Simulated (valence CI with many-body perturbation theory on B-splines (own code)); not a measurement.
**Rg³⁰⁺: magnetic and hyperfine properties of the levels**

Method: valence CI with perturbative core correlation (CI+MBPT): three valence electrons over a frozen Dirac-Fock core [Xe] 4f14 5d10, radial functions for each j: 7 s, 7 p, 7 d, 7 f, 4 g, 2 h, with the one-electron correlation potential Σ1 (screened to all orders), the two-electron term Σ2, the three-electron term Σ3, Breit, model QED; selected single and double excitations, second order for the rest, scaled by the run's own slope (own B-spline code, finite nucleus).

No measured spectrum was set against this ion. As an estimate, large intervals hold to a few tenths of a per cent, small ones and those within an open d or f shell to about a per cent. Excitations out of the core, of the other parity, are not computed and may begin above about 158 eV (a cautious bound); beyond it only levels of the ground parity were kept, without lifetimes. The start configuration was taken from a lighter ion of the sequence.

A/g_I is the dipole constant over the nuclear g factor μ/I (μ in nuclear magnetons, uniformly magnetised nucleus), B/Q the quadrupole constant per barn. Both hold the static response of the core; the bare values leave it out. Large factors of s and p1/2 electrons are usually good to 5 to 10 %; those of open d and f shells near neutrality can be off by tens of per cent, and small factors of p3/2, d and f electrons come from cancelling terms and can be off by a factor of two or in sign, in half-filled shells by more. B is blank for J = 1/2, where it vanishes, and for nearly pure S terms. Energies count from the lowest level.

Levels are named by their leading jj configuration (3d3/2^4 stands for four electrons in 3d with j = 3/2), which in mixed levels can hold well under half, so a name can repeat and another be missing. Letters in brackets count levels of one name in rising energy.

```tsv
Level	E (eV)	g	A/g_I (MHz)	A/g_I bare	B/Q (MHz/b)	B/Q bare
(5f5/2^3) J=9/2	0.000	0.809	6280	5690	890	742
(5f5/2^3) J=3/2	3.234	0.793	6320	5570	-466	-400
(5f5/2^3) J=5/2	5.347	0.795	6500	5710	703	558
(5f5/2^2 5f7/2) J=11/2 [a]	7.215	0.978	3890	4350	2530	1760
(5f5/2^2 5f7/2) J=9/2 [a]	9.047	1.000	3620	4420	-2350	-1830
(5f5/2^2 5f7/2) J=5/2 [a]	10.138	0.991	3700	4110	-4820	-3650
(5f5/2^2 5f7/2) J=13/2	10.177	1.013	3420	4290	7680	5490
(5f5/2^2 5f7/2) J=3/2 [a]	10.205	1.291	-513	2160	-2500	-2040
(5f5/2^2 5f7/2) J=7/2 [a]	10.438	0.993	3710	4430	-5440	-4080
(5f5/2^2 5f7/2) J=7/2 [b]	11.764	1.069	2610	3500	2700	1790
(5f5/2^2 5f7/2) J=15/2	11.857	1.032	3140	4230	13300	9470
(5f5/2^2 6s) J=7/2	12.261	0.703	-206000	-196000	6410	5000
(5f5/2^2 5f7/2) J=5/2 [b]	12.812	1.105	2170	3680	5110	3880
(5f5/2^2 5f7/2) J=1/2	12.846	0.242	14400	11900		
(5f5/2^2 5f7/2) J=3/2 [b]	12.871	1.056	2890	4190	1660	1390
(5f5/2^2 5f7/2) J=11/2 [b]	13.092	1.045	2930	3910	5310	3530
(5f5/2^2 6s) J=9/2	13.442	0.983	206000	196000	6650	5190
(5f5/2^2 5f7/2) J=9/2 [b]	14.096	1.087	2360	3610	5510	3790
(5f5/2^2 6s) J=3/2	14.319	0.515	-374000	-357000	-2730	-2090
(5f5/2^2 6s) J=5/2	15.199	1.057	367000	350000	-4020	-3090
(5f5/2 5f7/2^2) J=13/2 [a]	16.000	1.041	3020	3660	5950	4290
(5f5/2 5f7/2^2) J=9/2 [a]	17.639	1.074	2570	3760	-3670	-2630
(5f5/2 5f7/2^2) J=7/2 [a]	17.963	1.111	2020	3110	-1740	-1360
(5f5/2 5f7/2^2) J=15/2	18.115	1.078	2480	3570	10200	7180
(5f5/2 5f7/2^2) J=11/2 [a]	18.278	1.091	2280	3260	1370	750
(5f5/2 5f7/2^2) J=3/2 [a]	18.589	1.273	-280	1460	-1020	-634
(5f5/2^2 5f7/2) J=7/2 [c]	18.832	1.233	318	2770	7730	5500
(5f5/2 5f7/2^2) J=5/2 [a]	19.669	1.178	1170	2800	-5630	-4190
(5f5/2 5f7/2^2) J=9/2 [b]	19.831	1.085	2390	3160	4020	2890
(5f5/2^2 6s) J=1/2	20.153	2.261	1830000	1740000		
(5f5/2 5f7/2^2) J=1/2	20.469	0.416	12700	10200		
(5f5/2 5f7/2 6s) J=11/2 [a]	20.579	1.123	164000	157000	8500	6170
(5f5/2 5f7/2^2) J=11/2 [b]	20.582	1.097	2240	3600	1580	1070
(5f5/2 5f7/2 6s) J=9/2 [a]	20.940	1.043	-28200	-25900	5530	3890
(5f5/2 5f7/2^2) J=13/2 [b]	21.019	1.055	2850	3850	6850	5140
(5f5/2 5f7/2 6s) J=7/2 [a]	21.261	1.169	125000	120000	-826	-902
(5f5/2 5f7/2^2) J=3/2 [b]	21.438	1.005	3460	4110	4870	3440
(5f5/2 5f7/2^2) J=17/2	21.503	1.056	2800	3730	18400	13400
(5f5/2 5f7/2^2) J=5/2 [b]	21.940	0.977	3970	4780	-312	-46.5
(5f5/2 5f7/2 6s) J=9/2 [b]	22.259	1.071	84200	81000	3900	2860
```

Time and hardware: the run behind this took 2.2 min on one thread of Intel Xeon at 2.3 GHz. The host was shared with other jobs, which can slow a run.
